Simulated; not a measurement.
`O[Si](O)(O)Cl` + `C=C[SiH](O)Cl` → `O[SiH](Cl)/C=C\[Si](O)(O)Cl` + H₂O  (formal exchange of groups at the Si–O bond)

Calculated with an electronic-structure code (gas phase, PBE0-D4/def2-TZVP geometries, no zero-point term in ΔE). CBS: MP2 limit from def2 TZ/QZ plus the TZ coupled-cluster correction, frozen cores. This one scheme is used for every species. DFT in def2-TZVPP. B3LYP here is the variant with VWN-RPA as its local correlation; programs differ in this. Each species was taken in one conformer, which may not be the lowest.

Q: Is it downhill or uphill in electronic energy at CCSD(T)/CBS, and by how much? (Best estimate.)

A: Computed: Uphill: ΔE = +96.0 kJ/mol.

Q: What do these levels give: PBE-D4, B3LYP-D4, ωB97M-V, CAM-B3LYP, MP2/def2-SVP, SCS-MP2/def2-QZVPP? (Best estimate.)

A: the program gave: PBE-D4 80.8, B3LYP-D4 91.4, ωB97M-V 97.7, CAM-B3LYP 113.6, MP2/def2-SVP 81.5, SCS-MP2/def2-QZVPP 103.5 kJ/mol.

Q: What do rigid-rotor, harmonic-oscillator terms from PBE0-D4/def2-TZVP frequencies (298.15 K, 1 bar) make of the CCSD(T)/CBS value? (Estimate.)

A: the program gave: ΔZPE = -2.0 kJ/mol, ΔH = +96.2 kJ/mol, ΔS = -32 J/(mol·K), ΔG = +105.7 kJ/mol. Modes under 50 cm⁻¹ make the entropy rough.

Largest T1 diagnostic among the species: 0.011.

The D4 term adds −21.9 kJ/mol with B3LYP and −12.9 kJ/mol with PBE0; it sums over pairs of atoms, weighted by their polarisabilities, and B3LYP, whose exchange is more repulsive, gets the larger term. In def2-TZVPP, CCSD(T) changes the Hartree–Fock value by −41.0 kJ/mol (the triples alone add −7.1 kJ/mol) and MP2 changes it by −42.4 kJ/mol. From r2SCAN to r2SCAN0 (25 % exact exchange), in def2-TZVPP and without D4, ΔE moves by +4.4 kJ/mol.

Wall-clock times of runs on species here (3 to 15 atoms): CCSD(T)/def2-QZVPP single point, 1.4 s on 2 threads; PBE0-D4/def2-TZVP vibrational analysis (4 runs), 0.8 s to 3.6 min each on 2 to 4 threads, plus one NVIDIA H100 GPU for one of the runs. The processor was AMD EPYC 7R13 (where recorded). Some hosts and some GPUs were shared, so the times are rough. The program was a development build.
